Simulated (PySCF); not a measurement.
SiH3Cl, SMILES [SiH3]Cl. Heavy atoms are numbered as in [SiH3:1][Cl:2]. Hydrogens are named by the atom that carries them.

Coordinates come from a B3LYP-D3(BJ)/def2-TZVP optimisation. The isomer is the one that the SMILES or the coordinates give; other isomers of the formula were not compared.

These are PySCF with PBE0/def2-TZVPD values and carry that method's errors.

Mulliken values depend strongly on the basis, most of all with diffuse functions as here. ESP charges are fitted to the potential on shells at 1.4 to 2.0 van der Waals radii. Atomic charges (e), one atom of each kind:

| atom | IAO | ESP fit | meta-Löwdin | Mulliken |
|---|---|---|---|---|
| Si1 (SiH3) | 0.68 | … | 0.56 | 0.32 |
| Cl2 | -0.33 | … | -0.30 | -0.28 |
| H on Si1 | -0.12 | … | -0.09 | -0.01 |

Complete the blanks. (The exact figures need the calculation; the answer reports its results.)


- Si1 (SiH3), ESP fit: 0.13
- Cl2, ESP fit: -0.13
- H on Si1, ESP fit: 0.00
